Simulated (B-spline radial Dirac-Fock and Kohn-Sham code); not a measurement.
The M4-N45N45 Auger spectrum of Th

System: neutral thorium, [Rn] 6d2 7s1 7p1 (not the ground configuration).

The run's input, task.json:

```json
{"items": [{
  "Z": 90,
  "q": 0,
  "cfg": [[1, 0, 2], [2, 0, 2], [2, 1, 6], [3, 0, 2], [3, 1, 6], [3, 2, 10], [4, 0, 2], [4, 1, 6], [4, 2, 10], [4, 3, 14], [5, 0, 2], [5, 1, 6], [5, 2, 10], [6, 0, 2], [6, 1, 6], [6, 2, 2], [7, 0, 1], [7, 1, 1]],
  "A": 232,
  "rrms": 5.7848,
  "do": ["binding", "quiet", "double"]
}]}
```

Run with: `python xray_run.py task.json out`

Calculated with an atomic code on a B-spline grid, using multi-electron Dirac-Fock with separately optimised hole states, Breit and Lamb-shift corrections added in first order. The two-hole levels come from diagonalising the Coulomb interaction among the jj configurations; intensities are independent-particle Coulomb rates. Kinetic energies are from the vacuum level. The model has no electron correlation. Open outer shells are spectators and are not coupled to the holes.

| kinetic energy (eV) | J | leading jj holes (weight) | leading LS term (weight) | intensity (%) |
| --- | --- | --- | --- | --- |
| 1999.2 | 0 | N4N4 (0.99) | ¹S0 (0.50) | 8.4 |
| 2010.7 | 2 | N4N4 (0.99) | ³F2 (0.61) | 25.6 |
| 2043.7 | 4 | N4N5 (0.99) | ¹G4 (0.86) | 29.0 |
| 2044.5 | 1 | N4N5 (1.00) | ³P1 (1.00) | 8.9 |
| 2046.5 | 2 | N4N5 (0.99) | ³P2 (0.51) | 13.2 |
| 2051.0 | 3 | N4N5 (1.00) | ³F3 (1.00) | 14.4 |
| 2074.1 | 0 | N5N5 (0.99) | ³P0 (0.50) | 0.0 |
| 2083.5 | 2 | N5N5 (1.00) | ¹D2 (0.49) | 0.4 |
| 2087.6 | 4 | N5N5 (0.99) | ³F4 (0.86) | 0.1 |

The strongest line, by its leading LS label ¹G4, lies at 2043.7 eV. The mean weight of the leading component is 0.99 in jj and 0.70 in LS coupling, so jj labels describe these levels better.
